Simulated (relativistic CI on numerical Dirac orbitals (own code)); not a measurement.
# Level scheme of Th²²⁺

These numbers are calculated, not measured: Dirac-Coulomb-Breit CI, KLI orbitals optimised for each configuration, model QED (radiative potential, 1s self-energy scaled to tabulated hydrogen-like ionisation energies), unscaled Slater integrals (own radial code, finite nucleus).

Configurations in the expansion (outside the closed core [Kr] 4d10): 4f14 5s2 5p6, 4f14 5s2 5p5 5d, 4f14 5s 5p6 5d, 4f14 5s2 5p5 5f, 4f14 5s 5p6 5f, 4f14 5s2 5p5 5g, 4f14 5s2 5p5 6s, 4f14 5s 5p6 5g, 4f14 5s2 5p5 6p, 4f13 5s2 5p6 5d, 4f14 5s2 5p5 6d, 4f14 5s 5p6 6s, 4f14 5s 5p6 6p, 4f14 5s2 5p5 7s, 4f14 5s2 5p5 6f, 4f14 5s2 5p5 7p, 4f14 5p6 5d2, 4f14 5p5 5d3, 4f14 5p5 5d2 5f, 4f14 5p5 5d2 5g, 4f14 5p5 5d2 6s, 4f14 5p6 5f2, 4f14 5p5 5d 5f2, 4f14 5p5 5f3, 4f14 5p5 5f2 5g, 4f14 5p5 5f2 6s, 4f14 5p6 5g2, 4f14 5p5 5d 5g2, 4f14 5p5 5f 5g2, 4f14 5p5 5g3, 4f14 5p5 5g2 6s. Double excitations out of closed p, d and f shells are left out; levels of such configurations are missing from the list, as are those of other unlisted configurations, and high levels can miss mixing partners. These lack a partner that the ground configuration has and come out too high: 4f14 5s2 5p5 6p, 4f13 5s2 5p6 5d, 4f14 5s2 5p5 6d, 4f14 5s2 5p5 7s, 4f14 5s2 5p5 6f.

```tsv
No.	Configuration	Term	J	E (eV)	%	Next component (%)
1	4f14 5s2 5p6	1S	0	0.000	100	
2	4f14 5s2 5p5 5d	3P°	0	89.944	100	
3	4f14 5s2 5p5 5d	3P°	1	92.499	76	24 3D°
4	4f14 5s2 5p5 5d	3F°	3	94.370	58	33 1F°
5	4f14 5s2 5p5 5d	3D°	2	95.148	54	19 3F°
6	4f14 5s2 5p5 5d	3F°	4	101.637	100	
7	4f14 5s2 5p5 5d	1D°	2	103.182	48	42 3P°
8	4f14 5s2 5p5 5d	3D°	3	106.350	68	31 1F°
9	4f14 5s2 5p5 5d	3D°	1	116.164	42	42 1P°
10	4f14 5s2 5p5 5d	3F°	2	148.379	72	23 1D°
11	4f14 5s2 5p5 5d	3P°	2	158.387	43	39 3D°
12	4f14 5s2 5p5 5d	3F°	3	159.659	41	36 1F°
13	4f14 5s2 5p5 5d	1P°	1	160.561	58	34 3D°
14	4f14 5s 5p6 5d	3D	1	209.936	55	45 4f14 5s2 5p5 5f 3D
15	4f14 5s 5p6 5d	3D	2	213.087	52	37 4f14 5s2 5p5 5f 3D
16	4f14 5s2 5p5 6s	3P°	2	217.555	100	
17	4f14 5s2 5p5 6s	1P°	1	218.783	65	35 3P°
18	4f14 5s 5p6 5d	3D	3	219.287	39	35 4f14 5s2 5p5 5f 3D
19	4f14 5s2 5p5 5f	3G	4	222.215	58	36 1G
20	4f14 5s2 5p5 5f	3G	5	222.792	100	
21	4f14 5s2 5p5 5f	1F	3	224.123	42	29 3F
22	4f14 5s 5p6 5d	1D	2	226.350	32	28 4f14 5s2 5p5 5f 3D
23	4f14 5s2 5p5 5f	3F	4	226.468	68	29 1G
24	4f14 5s2 5p5 5f	3D	1	227.628	55	45 4f14 5s 5p6 5d 3D
25	4f14 5s2 5p5 5f	1D	2	228.475	50	30 3F
26	4f14 5s 5p6 5d	3D	3	231.740	59	14 4f14 5s2 5p5 5f 3F
27	4f14 5s 5p6 5d	1D	2	233.877	47	28 3D
28	4f14 5s2 5p5 6p	3P	1	245.474	47	37 3S
29	4f14 5s2 5p5 6p	3D	2	246.249	51	34 1D
30	4f14 5s2 5p5 6p	1P	1	267.218	55	34 3S
31	4f14 5s2 5p5 6p	3D	3	267.381	100	
32	4f14 5s2 5p5 6p	3P	2	269.134	67	33 1D
33	4f14 5s2 5p5 6p	1S	0	272.282	60	40 3P
34	4f14 5s2 5p5 6s	3P°	0	273.162	99	
35	4f14 5s2 5p5 6s	3P°	1	273.852	65	35 1P°
36	4f14 5s2 5p5 5f	3G	3	277.445	71	19 1F
37	4f14 5s2 5p5 5f	3G	4	280.262	39	34 1G
38	4f14 5s2 5p5 5f	3D	3	280.415	51	30 3F
39	4f14 5s2 5p5 5f	3F	2	281.070	43	38 1D
40	4f13 5s2 5p6 5d	3P°	2	291.455	69	25 3D°
41	4f13 5s2 5p6 5d	3H°	5	292.795	51	40 1H°
42	4f13 5s2 5p6 5d	3F°	3	294.073	42	41 3D°
43	4f13 5s2 5p6 5d	3G°	4	294.745	44	27 3F°
44	4f13 5s2 5p6 5d	3P°	1	301.303	64	36 3D°
45	4f14 5s2 5p5 6p	3D	1	301.654	72	25 1P
46	4f13 5s2 5p6 5d	3H°	6	301.902	100	
47	4f13 5s2 5p6 5d	3H°	4	302.014	86	8 3F°
48	4f13 5s2 5p6 5d	3F°	2	302.397	26	26 1D°
49	4f13 5s2 5p6 5d	1D°	2	303.220	62	36 3F°
50	4f13 5s2 5p6 5d	3D°	3	304.012	49	28 3G°
51	4f13 5s2 5p6 5d	3F°	4	304.204	56	40 1G°
52	4f13 5s2 5p6 5d	3G°	5	304.547	83	17 1H°
53	4f13 5s2 5p6 5d	1F°	3	304.798	55	44 3G°
54	4f14 5s2 5p5 6p	3P	0	305.233	60	40 1S
55	4f13 5s2 5p6 5d	1P°	1	306.341	90	7 3D°
56	4f13 5s2 5p6 5d	3P°	0	309.514	96	4 4f14 5s2 5p5 6d 3P°
57	4f14 5s2 5p5 6d	3P°	0	310.473	95	4 4f13 5s2 5p6 5d 3P°
58	4f13 5s2 5p6 5d	3D°	1	311.543	34	30 4f14 5s2 5p5 6d 3P°
59	4f14 5s2 5p5 6d	3P°	1	311.685	42	23 4f13 5s2 5p6 5d 3D°
60	4f13 5s2 5p6 5d	3H°	5	312.006	48	42 1H°
61	4f14 5s2 5p5 6d	3F°	3	312.206	53	41 1F°
62	4f13 5s2 5p6 5d	3D°	2	312.693	49	35 3F°
63	4f14 5s2 5p5 6d	3D°	2	313.053	56	17 3F°
64	4f13 5s2 5p6 5d	3F°	3	313.692	48	23 3G°
65	4f13 5s2 5p6 5d	3G°	4	314.045	53	32 1G°
66	4f14 5s2 5p5 6d	3F°	4	316.026	100	
67	4f14 5s2 5p5 6d	1D°	2	316.521	52	39 3P°
68	4f14 5s2 5p5 6d	1P°	1	317.452	65	22 3D°
69	4f14 5s2 5p5 6d	3D°	3	317.578	72	25 1F°
70	4f14 5s2 5p5 5g	3F°	2	320.682	93	6 4f14 5s 5p6 5f 3F°
```

Energies count from the lowest computed level; ° marks odd parity.

The mean weight of the leading LS term, summed over parents, in these 70 levels is 63 %, and that of the leading jj configuration (from the same eigenvectors) 90 %, so jj coupling describes them better and the LS labels are nominal.

At this charge energies of transitions that change n are usually good to better than 1 %, and those within a shell (Δn = 0) to a few per cent.

LS names give the leading component of a level, which can be under half, so a name can repeat, a term be missing and a line seem to break the LS rules.

Run time: the calculation behind this took 4.6 s (wall time) on one thread of Intel Xeon 6975P-C (Granite Rapids). The host was shared with other jobs, which can slow a run.
